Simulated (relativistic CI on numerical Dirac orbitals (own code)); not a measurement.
# Radial parameters of At⁵⁹⁺

These numbers are calculated, not measured: Dirac-Coulomb-Breit CI, KLI orbitals optimised for each configuration, QED by a radiative potential, unscaled Slater integrals (own radial code, finite nucleus).

Slater integrals F^k, G^k are unscaled and averaged over j, outside the closed core [Ne]; ζ comes from projecting the Hamiltonian with its Breit term on Σ l·s of the shell.

- 3s²3p⁶3d⁸: F^2(3d,3d) = 699950, F^4(3d,3d) = 451810, ζ(3d) = 425780 cm⁻¹; <r>(3d) = 0.1457, <r^2>(3d) = 0.02462 (bohr units).
- 3s²3p⁵3d⁹: ζ(3p) = 3.3661e+06, F^2(3p,3d) = 609480, G^1(3p,3d) = 651900, G^3(3p,3d) = 433540, ζ(3d) = 423030 cm⁻¹; <r>(3p) = 0.1611, <r^2>(3p) = 0.03017, <r>(3d) = 0.1458, <r^2>(3d) = 0.02467 (bohr units).
- 3s²3p⁴3d¹⁰: F^2(3p,3p) = 602480, ζ(3p) = 3.3649e+06 cm⁻¹; <r>(3p) = 0.1612, <r^2>(3p) = 0.03021 (bohr units).

Task: Give the Racah parameters of the d shell in 3s²3p⁶3d⁸.

Result: B = F²/49 − 5F⁴/441 = 9162 cm⁻¹ and C = 35F⁴/441 = 35858 cm⁻¹.

Averages of the first 10 configurations, taken without configuration mixing, which lowers the lowest level and can move excited configurations by several eV; other configurations of the list can lie among them:

```tsv
Configuration	Parity	States	Average energy above the lowest level (eV)
3s²3p⁶3d⁸	even	45	113.4
3s²3p⁵3d⁹	odd	60	849.7
3s²3p⁴3d¹⁰	even	15	1595.7
3s3p⁶3d⁹	even	20	1565.3
3p⁶3d¹⁰	even	1	3030.3
3s3p⁵3d¹⁰	odd	12	2299.5
3s²3p⁶3d⁷4s	even	240	2524.6
3s²3p⁶3d⁷4p	odd	720	2796.3
3s²3p⁴3d⁹4s	even	300	3984.8
3s²3p⁶3d⁷4d	even	1200	3075.9
```

Run time: the run behind this took 1.6 s of wall time on one thread (processor not recorded).
